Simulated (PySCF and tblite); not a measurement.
The numbers below are computed, except where a source is named.
C₃H₂BrNS, numbered as in [Br:1][c:2]1[cH:3][cH:4][s:5][n:6]1.

The ensemble was built from 45 distance-geometry starts (ETKDG and KDG, MMFF94s, GFN2-xTB) and rests on GFN2-xTB geometries. Weights use mPW1PW91/pcSseg-1 (IEF-PCM, acetone) energies plus GFN2-xTB zero-point and thermal terms (modes under about 100 cm⁻¹ blended into free rotors). Symmetry numbers and mirror images are counted. Conformers within 2.5 kcal/mol (GFN2-xTB free energy) were kept, 6 at most. GIAO shieldings: mPW1PW91/pcSseg-1 (IEF-PCM, acetone). Shifts are against TMS (¹H), TMS (¹³C) at the same level. Programs: PySCF with density fitting and tblite.

Task: Predict the averaged NMR shifts at 298.15 K.

Result: ¹H: 9.04 (H4, 1H), 7.66 (H3, 1H) ppm. ¹³C: 165.5 (C4), 159.7 (C2), 132.8 (C3) ppm.

Spin–orbit effects of the heavy atoms on shieldings are missing. At a carbon that bears Br the missing effect is some 10 ppm, beside I tens of ppm. Shifts are unscaled: against experiment ¹³C can be off by 15 ppm or more and ¹H by 0.8 ppm.

The calculation behind this (8 atoms in its input) needed 15 s (wall time) on one thread of Arm Neoverse V2. The host was shared with other jobs.
